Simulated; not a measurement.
Saddle point of C2H8OSi, closed shell (C₂H₈OSi (CO[SiH2]C) → CH₄OSi ([CH2][O][SiH2]) + CH₄; bonds formed: C2–H5; bonds broken: Si1–C2, C4–H5), PBE0-D4/def2-TZVP structure:

Si1  (-1.328, -0.025, 0.869)
C2  (1.277, -0.704, 0.521)
O3  (-1.316, 0.181, -0.776)
C4  (-0.209, 0.583, -1.405)
H5  (0.678, -0.131, -0.452)
H6  (-2.721, -0.458, 1.183)
H7  (-1.064, 1.276, 1.559)
H8  (2.225, -0.620, -0.021)
H9  (1.066, -1.755, 0.689)
H10  (1.393, -0.186, 1.469)
H11  (0.128, 1.601, -1.203)
H12  (-0.129, 0.238, -2.433)
(Å)

Energies are electronic, without zero-point energy. Barriers and step energies count from the start structure reached by relaxing down the imaginary mode; all methods use the PBE0-D4 structures, on which another method's saddle can fall below an end. Basis: def2-TZVPP, with def2-QZVPP for the basis limit; cores frozen in the correlated methods. B3LYP uses VWN-RPA correlation. Extrapolation: Hartree–Fock as exp(−7.88 √X), correlation as X^−2.97.

| method | barrier (eV) | step energy (eV) |
| --- | --- | --- |
| SPW92 | 3.638 | 3.227 |
| PBE-D4 | 3.733 | 2.991 |
| BLYP-D4 | 3.749 | 2.823 |
| r2SCAN-D4 | ? | 3.320 |
| B97M-V | 4.273 | 3.201 |
| PBE0-D4 | 4.308 | 3.437 |
| B3LYP-D4 | 4.228 | 3.211 |
| r2SCAN0-D4 | ? | 3.627 |
| BHLYP-D4 | 4.923 | 3.661 |
| CAM-B3LYP-D4 | 4.626 | 3.539 |
| wB97X-V | 4.832 | 3.709 |
| wB97M-V | 4.650 | 3.548 |
| B2PLYP | 4.364 | 3.392 |
| PBE-QIDH | ? | 3.774 |
| RPA on PBE | 4.296 | 3.203 |
| HF | 6.003 | 3.833 |
| MP2 | 4.347 | 3.784 |
| CCSD | 4.757 | 3.611 |
| CCSD(T) | 4.397 | 3.480 |

(1) Fill in the withheld barriers. (To be estimated.)

The T1 diagnostic stays at or below 0.033. The T1 diagnostic is large here, which may signal multireference character or strong orbital relaxation, so CCSD(T) is less sure. The restricted Hartree–Fock reference is unstable towards an unrestricted one at one or more of these structures. A large double-excitation amplitude points to some diradical character; no triplet was computed.

Results:

(1) Computed: PBE-QIDH 4.648; r2SCAN0-D4 4.542; r2SCAN-D4 4.122 eV. Each is the energy of the saddle less that of the start structure, by the same method.

For comparison, the barrier by CCSD(T) at an estimated basis limit (MP2 extrapolated from triple and quadruple zeta, plus CCSD(T) − MP2 in triple zeta) is 4.431 eV.

Labels in which every atom is bracketed show which atoms are joined, not bond orders.

For scale, one of the runs: CCSD(T)/def2-TZVPP, 247 basis functions, launched by `dft run in.yaml --threads 4 --pin off --events-out ev --progress --plain --max-ram 9574MiB`. Hardware: 4 CPU threads of an Intel Xeon, shared host. Wall time 3.6 min; peak host memory 5.1 GiB.
